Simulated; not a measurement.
Basis-set extrapolation for `FCB(Cl)O[SiH3]` (PBE0-D4/def2-TZVP geometry, frozen core). Multiplicity 1, RHF reference.

```csv
,def2-TZVPP,def2-QZVPP
HF,-988.462872,-988.495903
MP2 correlation,-1.055195,-1.144857
CCSD(T) correlation,-1.146209,not run
```

Energies in hartree. Use E(X) = E(∞) + A·exp(−7.88·√X) for Hartree–Fock and E(X) = E(∞) + B·X^(−2.97) for correlation, with X = 3 and 4, and add CCSD(T) minus MP2 of the smaller set to the MP2 limit.

Question: What is the CCSD(T) energy at the basis-set limit?

Answer: HF limit: -988.495903 + (-0.033031) × 0.13774 = -988.50045. MP2 limit: -1.144857 + (-0.089662) × 0.74074 = -1.21127. Higher-order term: -1.146209 − (-1.055195) = -0.09101. Total: -989.80273 hartree, 5.27 eV below CCSD(T)/def2-TZVPP.

Wall times of runs on this molecule (11 atoms): PBE0-D4/def2-TZVPP single point, 3.2 s; CCSD(T)/def2-TZVPP single point, 3.9 min. They ran on 4 threads of Arm Neoverse V2. The hosts were shared with other jobs. The program was a development build.
